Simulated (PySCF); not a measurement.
Isomers of C4H11BO, mass 86.090 u with the commonest isotopes. Computed with PBE0-D3(BJ)/def2-SVP geometry optimisation, gas phase in PySCF. One conformer each, none proved a minimum here; rigid rotors.

Question: Order these by rotational constant C, largest first.
A. `[CH3:1][O:2][CH2:3][B:4]([CH3:5])[CH3:6]` with C1–O2–C3–B4 180°, O2–C3–B4–C5 -4°
B. BMe2(OEt) (`CCOB(C)C`)
C. `[BH3-:1][O+:2]1[CH2:3][CH2:4][CH2:5][CH2:6]1` with B1–O2–C3–C4 -162°, O2–C3–C4–C5 37°, C3–C4–C5–C6 -38°, C4–C5–C6–O2 25°

Answer: C (2344 MHz), B (1751 MHz), A (1486 MHz).

Question: Order these by radius of gyration √(Σ m r²/M), smallest first.
A. `[CH3:1][O:2][CH2:3][B:4]([CH3:5])[CH3:6]` with C1–O2–C3–B4 180°, O2–C3–B4–C5 -4°
B. BMe2(OEt), `CCOB(C)C`
C. `[BH3-:1][O+:2]1[CH2:3][CH2:4][CH2:5][CH2:6]1` with B1–O2–C3–C4 -162°, O2–C3–C4–C5 37°, C3–C4–C5–C6 -38°, C4–C5–C6–O2 25°

Answer: C (1.630 Å), B (1.897 Å), A (2.006 Å).

Question: Order these by dipole moment, largest first.
A. `[CH3:1][O:2][CH2:3][B:4]([CH3:5])[CH3:6]` with C1–O2–C3–B4 180°, O2–C3–B4–C5 -4°
B. `[BH3-:1][O+:2]1[CH2:3][CH2:4][CH2:5][CH2:6]1` with B1–O2–C3–C4 -162°, O2–C3–C4–C5 37°, C3–C4–C5–C6 -38°, C4–C5–C6–O2 25°
C. BMe2(OEt) (`CCOB(C)C`)

Answer: B (5.80 D), C (1.46 D), A (1.03 D).

```tsv
SMILES	point group	Ia (u·Å²)	Ib (u·Å²)	Ic (u·Å²)	κ	μa (D)	μb (D)	μc (D)
CCOB(C)C	C1	87.53	243.49	288.64	-0.84	1.03	1.03	0.10
COCB(C)C	–	76.06	276.59	340.07	-0.87	0.12	1.02	0.07
[BH3-][O+]1CCCC1	C1	78.52	163.10	215.62	-0.63	5.79	0.03	0.41
```

Cost: 3 timed runs behind this (PBE0-D3(BJ)/def2-SVP geometry optimisation; inputs of 17 atoms) needed 33 to 43 s of wall time each, on one thread of AMD EPYC 9R14 or Arm Neoverse V1 (where recorded). Some hosts were shared with other jobs.
